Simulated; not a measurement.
Fe IV, configuration [Ar] 3d5. All-electron calculation, scalar-relativistic Kohn-Sham, Wu-Cohen GGA, spin-polarised, spherical densities, finite nucleus; open shells are filled with parallel spins first; Fermi nuclear charge, rms radius 3.7377 fm. Program: a radial shooting solver on a logarithmic mesh with Libxc functionals.

Radial electron density D(r) = 4 pi r^2 rho(r):

| r (bohr) | D(r) (e/bohr) | spin D(r) |
|---|---|---|
| 0.003129 | 1.376 | -0.000140 |
| 0.003528 | 1.706 | -0.000173 |
| 0.003977 | 2.109 | -0.000214 |
| 0.004485 | 2.600 | -0.000264 |
| 0.005056 | 3.194 | -0.000324 |
| 0.005701 | 3.910 | -0.000397 |
| 0.006428 | 4.765 | -0.000483 |
| 0.007247 | 5.779 | -0.000586 |
| 0.008171 | 6.972 | -0.000706 |
| 0.009213 | 8.360 | -0.000846 |
| 0.01039 | 9.956 | -0.00101 |
| 0.01171 | 11.77 | -0.00119 |
| 0.01331 | 13.92 | -0.00141 |
| 0.01501 | 16.14 | -0.00163 |
| 0.01692 | 18.51 | -0.00187 |
| 0.01908 | 20.97 | -0.00212 |
| 0.02151 | 23.42 | -0.00238 |
| 0.02426 | 25.77 | -0.00264 |
| 0.02735 | 27.87 | -0.00289 |
| 0.03083 | 29.59 | -0.00312 |
| 0.03477 | 30.78 | -0.00334 |
| 0.0392 | 31.34 | -0.00354 |
| 0.0442 | 31.20 | -0.00372 |
| 0.04983 | 30.40 | -0.00385 |
| 0.05618 | 29.06 | -0.00388 |
| 0.06335 | 27.44 | -0.00363 |
| 0.07142 | 25.88 | -0.00273 |
| 0.08053 | 24.75 | -0.000431 |
| 0.0908 | 24.43 | 0.00464 |
| 0.1024 | 25.13 | 0.0148 |
| 0.1154 | 26.86 | 0.0339 |
| 0.1301 | 29.33 | 0.0675 |
| 0.1467 | 32.00 | 0.124 |
| 0.1654 | 34.11 | 0.213 |
| 0.1865 | 34.94 | 0.349 |
| 0.2103 | 33.96 | 0.546 |
| 0.2371 | 31.09 | 0.818 |
| 0.2674 | 26.74 | 1.18 |
| 0.3015 | 21.79 | 1.63 |
| 0.3399 | 17.31 | 2.17 |
| 0.3832 | 14.22 | 2.78 |
| 0.4321 | 12.97 | 3.43 |
| 0.4872 | 13.39 | 4.05 |
| 0.5493 | 14.75 | 4.56 |
| 0.6243 | 16.14 | 4.91 |
| 0.7039 | 16.52 | 4.98 |
| 0.7936 | 15.63 | 4.80 |
| 0.8948 | 13.59 | 4.39 |
| 1.009 | 10.86 | 3.80 |
| 1.138 | 7.996 | 3.12 |
| 1.283 | 5.439 | 2.41 |
| 1.446 | 3.428 | 1.75 |
| 1.63 | 2.009 | 1.19 |
| 1.838 | 1.096 | 0.740 |
| 2.073 | 0.5560 | 0.422 |
| 2.337 | 0.2618 | 0.219 |
| 2.635 | 0.1134 | 0.102 |
| 2.971 | 0.04418 | 0.0417 |
| 3.35 | 0.01505 | 0.0146 |
| 3.777 | 0.004352 | 0.00429 |

D(r) has 3 maxima, at r = 0.0408, 0.187, 0.687 bohr, and minima at 0.0894, 0.443 bohr, inside which lie 2.12, 10.67 electrons.

Cost: the run behind this took 0.19 s of wall time on one thread (processor not recorded).
